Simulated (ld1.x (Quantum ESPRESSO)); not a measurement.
Configuration tests for Lr (Z = 103) (ultrasoft)

ld1.x (Quantum ESPRESSO) 7.5 input, shortened:

```
&input
   title='Lr', zed=103., rel=1, dft='PBE', iswitch=3,
   config='[Rn] 5f14 6d0 7s2 7p0'
 /
 &inputp
   pseudotype=3, tm=.true., lloc=-2, rcloc=2.20,
   nlcc=.false.,
   which_augfun='PSQ', rmatch_augfun_nc=.true.
 /
8
7S  1  0   2.00   0.00  2.90  3.20  0.0
7S  1  0   0.00  -0.45  2.90  3.20  0.0
7P  2  1   0.00   0.00  2.55  3.35  0.0
7P  2  1   0.00   4.45  2.55  3.35  0.0
6D  3  2   0.00   0.00  2.85  3.00  0.0
6D  3  2   0.00   1.65  2.85  3.00  0.0
5F  4  3  14.00   0.00  1.25  1.55  0.0
5F  4  3   0.00  -1.10  1.25  1.55  0.0
 &test
   configts(1)='5f14 6d0 7s2 7p0'
 /
```

Energies are relative to the spin-unpolarised reference configuration 5f14 6d0 7s2 7p0; without spin polarisation the order of configurations can differ from experiment. The frozen-core shift is the all-electron ΔE with the core orbitals held at their reference shape minus the fully relaxed ΔE.

Q: Give the all-electron excitation energy and the error of the potential for: 5f14 6d0 7s2 7p1; 5f14 6d0 7s1 7p0; 5f14 6d0 7s0 7p0; 5f14 6d0.5 7s1.5 7p1; 5f13 6d1 7s2 7p0; 5f13 6d1 7s2 7p1; 5f13 6d0 7s2 7p1.

A:

| valence configuration | charge | ΔE all-electron (eV) | error AE − PS (meV) | frozen-core shift (meV) |
| --- | --- | --- | --- | --- |
| 5f14 6d0 7s2 7p1 | 0 | -3.862 | +13 | -1.9 |
| 5f14 6d0 7s1 7p0 | +2 | 14.817 | +42 | +30 |
| 5f14 6d0 7s0 7p0 | +3 | 36.722 | +320 | +138 |
| 5f14 6d0.5 7s1.5 7p1 | 0 | -2.038 | -4.5 | +3.2 |
| 5f13 6d1 7s2 7p0 | +1 | 13.714 | -26 | +329 |
| 5f13 6d1 7s2 7p1 | 0 | 9.602 | +106 | +329 |
| 5f13 6d0 7s2 7p1 | +1 | 17.431 | -321 | +597 |

A variational frozen-core shift is positive and of second order in the change. This column holds negative values, so the frozen-core run of ld1.x carries numerical noise or an error of first order here, and the column gives no more than the rough size of the effect.

The run behind this took 4.2 s (wall time) on one thread (processor not recorded).
